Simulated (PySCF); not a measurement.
A PySCF script (with the pyscf-properties extension) for the NMR shieldings of SMILES [C@H](OCC)(F)[CH2][GeH3], C4H11FGeO, on a GFN2-xTB geometry:

```python
import basis_set_exchange as bse
import numpy as np
from pyscf import gto, dft
from pyscf.prop import nmr

atoms = """
C     2.141029    1.066339    0.961958
C     1.725655    0.008045   -0.042989
O     0.333231   -0.226737    0.115252
C    -0.248317   -1.043893   -0.822024
F     0.311608   -2.312469   -0.746728
C    -1.726329   -1.090059   -0.524470
Ge   -2.186615    0.679010    0.219175
H     1.574968    1.978838    0.792294
H     1.938634    0.715748    1.969929
H     3.201821    1.276598    0.862390
H     1.919531    0.346829   -1.071444
H     2.272833   -0.927981    0.125792
H    -0.026116   -0.706686   -1.850851
H    -1.906829   -1.863493    0.221152
H    -2.294501   -1.346042   -1.416230
H    -1.664762    1.771846   -0.655024
H    -3.683567    0.811054    0.243508
H    -1.691032    0.869371    1.606654
"""
names = dict.fromkeys(["C", "O", "F", "Ge", "H"], "pcSseg-1")
basis = {el: gto.basis.parse(bse.get_basis(n, elements=[el], fmt="nwchem")) for el, n in names.items()}
mol = gto.M(atom=atoms, basis=basis, charge=0, verbose=0)
mf = dft.RKS(mol, xc="PBE0")
mf.grids.level = 2
mf.grids.alignment = dft.numint.BLKSIZE   # the property module wants whole blocks of grid points
mf.conv_tol = 1e-9
mf.kernel()

calc = nmr.RKS(mf)   # GIAO
C = mf.mo_coeff
Co = C[:, mf.mo_occ > 0]
resp = mf.gen_response(singlet=True, hermi=2)
def vind(x):   # induced exchange potential for any number of trial vectors
    d = np.einsum("pi,xij,qj->xpq", C, 2 * x.reshape(-1, C.shape[1], Co.shape[1]), Co, optimize=True)
    return np.einsum("xpq,pi,qj->xij", resp(d - d.transpose(0, 2, 1)), C, Co, optimize=True).ravel()
mo1, _ = nmr.rhf.solve_mo1(calc, with_cphf=vind)
sigma = calc.kernel(mo1)
for i, s in enumerate(sigma):   # ppm
    print("%2d %-2s %9.2f" % (i, mol.atom_pure_symbol(i), np.trace(s) / 3))
```

Question: What does it print?

Answer: 
```
 0 C     170.38
 1 C     118.63
 2 O     214.70
 3 C      71.90
 4 F     310.84
 5 C     165.59
 6 Ge   1582.59
 7 H      30.21
 8 H      30.20
 9 H      30.66
10 H      28.27
11 H      27.49
12 H      26.21
13 H      29.86
14 H      30.15
15 H      28.36
16 H      28.32
17 H      28.07
```

These numbers come from an equivalent density-fitted implementation of the same equations, which agrees with the script to about 0.01 ppm for H and up to a few tenths of a ppm for heavy atoms, so last digits may differ.

Relativistic effects, spin–orbit coupling among them, are left out; they matter for Ge and for the light atoms bonded to it.

Size and cost of the density-fitted run: 198 basis functions, 54 s wall time on 1 thread of an Arm Neoverse V1, shared host; peak memory 0.83 GiB.
